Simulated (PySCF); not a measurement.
**Ionisation energy along the 6-electron series**

Calculated with PySCF 2.14 and a two-component X2C-1e Hamiltonian (Gaussian nucleus, no Breit or QED terms), each ion in its own even-tempered basis scaled to its charge; GMP2 freezes nothing and drops the highest virtual spinors. Values in eV. NIST values: (m) measured, (s) semi-empirical, (t) theoretical.

```
  ion  configuration  GHF (spin-free)  GMP2 (spin-free)  GHF (screened spin-orbit)  GMP2 (screened spin-orbit)             NIST
Th⁸⁴⁺   [He] 2s2 2p2          26851.3           26851.8                    29470.8                     29472.9  29410 ± 200 (t)
 U⁸⁶⁺   [He] 2s2 2p2          28192.1           28192.6                    31125.6                     31127.8  31060 ± 240 (t)
```

Q: Fill in the row of Pa⁸⁵⁺.

A: configuration: [He] 2s2 2p2; GHF (spin-free): 27516.9; GMP2 (spin-free): 27517.4; GHF (screened spin-orbit): 30289.4; GMP2 (screened spin-orbit): 30291.5; NIST: 30230 ± 220 (t).
